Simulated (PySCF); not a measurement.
# Dipole response of At²⁺ (astatine, charge +2)

[Xe] 4f14 5d10 6s2 6p3, high-spin 4S determinant. Calculation: PySCF 2.14, in aug-cc-pVQZ-DK3 (10s9p7d4f2g, 118 functions); the spin-free X2C one-electron Hamiltonian (Gaussian nucleus). Coupled (time-dependent) response in atomic units; α is the mean over directions.

| method | mean α (bohr³) | C₆ (like pair) | S(−4) |
| --- | --- | --- | --- |
| UHF | 15.84 | 128.9 | 42.47 |

S(−4) is the Cauchy moment in α(ω) = α(0) + S(−4) ω² + …

α(iu) at UHF:

| u (hartree) | α(iu) (bohr³) |
| --- | --- |
| 0 | 15.84 |
| 0.0500 | 15.73 |
| 0.100 | 15.42 |
| 0.200 | 14.32 |
| 0.300 | 12.85 |
| 0.500 | 9.818 |
| 0.750 | 6.976 |
| 1.00 | 5.163 |
| 1.50 | 3.213 |
| 2.00 | 2.244 |
| 3.00 | 1.306 |
| 5.00 | 0.6038 |

A single London oscillator, α(iu) = α/(1 + u²/ω²), gives C₆ = (3/4) ω α². Matching the computed C₆ needs ω = 4 × 128.9 / (3 × 15.84²) = 0.685 hartree.

For an ion, C₆ is the dispersion term alone; charge-induced terms of lower order in 1/R come first.

Spin-orbit coupling, which splits the p, d and f shells strongly at this Z, is absent. Spin-orbit coupling is strong in this species (close to jj coupling), so the high-spin LS determinant is a model state, not a physical level.
